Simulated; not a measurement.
Reaction (formal exchange of groups at the Si–O bond): `CO[SiH](N)Br` + `CF` → `N[SiH](Br)CF` + CH₃OH

Gas-phase electronic energies from the program, PBE0-D4/def2-TZVP geometries. CBS: MP2 limit from def2 TZ/QZ plus the TZ coupled-cluster correction, frozen cores. This one scheme is used for every species. DFT in def2-TZVPP. B3LYP here is the variant with VWN-RPA as its local correlation; programs differ in this. For Br outer-core shells are correlated without core-valence functions, which leaves a few kJ/mol of doubt a bond. Scalar relativity is left out up to krypton. One conformer a species, not always the lowest.

| level | ΔE (kJ/mol) | difference from CCSD(T)/CBS |
| --- | --- | --- |
| PBE-D4 | 111.5 | -15.1 |
| PBE0-D4 | 117.5 | -9.1 |
| ωB97X-V | 123.8 | -2.8 |
| ωB97M-V | 124.0 | -2.6 |
| B2PLYP | 128.3 | 1.7 |
| PBE | 110.5 | -16.1 |
| r2SCAN | 123.7 | -2.9 |
| PBE0 | 116.6 | -10.0 |
| B3LYP | 123.9 | -2.7 |
| HF/def2-TZVPP | 140.2 | 13.6 |
| MP2/def2-TZVPP | 131.8 | 5.2 |
| HF/def2-QZVPP | 141.7 | 15.1 |
| MP2/def2-QZVPP | 131.9 | 5.3 |
| HF/CBS(def2) | 141.9 | 15.3 |
| MP2/CBS(def2) | 131.1 | 4.5 |
| CCSD/CBS(def2) | 128.0 | 1.4 |
| CCSD(T)/CBS | 126.6 | 0 |

Largest T1 diagnostic among the species: 0.009.

From PBE to PBE0 (25 % exact exchange), in def2-TZVPP and without D4, ΔE moves by +6.1 kJ/mol. In def2-TZVPP, CCSD(T) changes the Hartree–Fock value by −12.9 kJ/mol (the triples alone add −1.3 kJ/mol) and MP2 changes it by −8.5 kJ/mol.

CCSD(T)/CBS has its own doubt, a few kJ/mol and more with outer-core shells, so smaller differences from it don't rank the levels.

Wall-clock times of runs on species here (5 to 11 atoms): PBE-D4/def2-TZVPP single point (4 runs), 0.7 to 5.5 s each on 2 to 4 threads; CCSD(T)/def2-QZVPP single point (2 runs), 16 to 87 s each on 2 threads. They ran on AMD EPYC 7R13 or Arm Neoverse V2 (where recorded). Some hosts were shared, so the times are rough. The program was a development build.
